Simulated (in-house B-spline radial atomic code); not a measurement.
Db⁵⁺. Computed with a B-spline radial atomic code. Model: all-electron spherical atom, spin shells full or empty, radial basis limit, no spin-orbit coupling, Breit or QED, empty-state partial waves extrapolated as (l+1/2)^-4, RPA, G0W0 and static COHSEX of the highest shell as one setting changes (uncorrelated shells keep exact exchange).

Empty levels are discrete states of a finite basis, so the steps are uneven.

Without the two-electron picture change, core correlation of heavy ions comes too large.

Given: element Db; charge 5; filled core Rn; hamiltonian one-electron scalar X2C; mean-field start PBE0; highest l of empty states 9; nuclear rms radius 5.9599 fm; lowest nl shells left uncorrelated 14; highest mean-field shell 5f; box radius 10.43 bohr.

Shell: 5f 7 7 (electrons up and down).

| highest empty level kept (hartree) | RPA correlation energy (hartree) | G0W0 level (eV) | G0W0 minus most complete (meV) | COHSEX level (eV) | linearised minus solved G0W0 (meV) |
| --- | --- | --- | --- | --- | --- |
| 12 | -1.1386 | -86.368 | 858.5 | -89.269 | -17.6 |
| 24 | -1.2882 | -86.715 | 512.2 | -90.322 | -19.5 |
| 42 | -1.3789 | -86.972 | 254.7 | -91.131 | -20.9 |
| 72 | -1.4318 | -87.129 | 97.6 | -91.672 | -21.9 |
| 120 | ? | ? | ? | ? | ? |
| 216 | -1.4594 | -87.217 | 9.7 | -92.021 | -22.4 |
| 360 | -1.4612 | -87.223 | 4 | -92.045 | -22.5 |
| 720 | ? | ? | ? | ? | ? |
| 1440 | -1.4623 | -87.226 | 0.3 | -92.064 | -22.5 |
| 3000 | -1.4624 | -87.227 | 0 | -92.065 | -22.5 |
| 7200 | -1.4624 | -87.227 | 0 | -92.065 | -22.5 |
| 24000 | -1.4624 | -87.227 | 0 | -92.065 | -22.5 |

**Question.** What follows for highest empty level kept = 720?

**Answer.** RPA correlation energy -1.462 hartree; G0W0 level -87.225 eV; G0W0 minus most complete 1.3 meV; COHSEX level -92.059 eV; linearised minus solved G0W0 -22.5 meV.

**Question.** What follows for highest empty level kept = 120?

**Answer.** RPA correlation energy -1.4533 hartree; G0W0 level -87.197 eV; G0W0 minus most complete 29.3 meV; COHSEX level -91.943 eV; linearised minus solved G0W0 -22.3 meV.

Cost: 12 timed runs behind this needed 1.2 to 1.4 s of wall time each (median 1.3 s), on one thread of Arm Neoverse V1. The hosts were shared with other jobs.
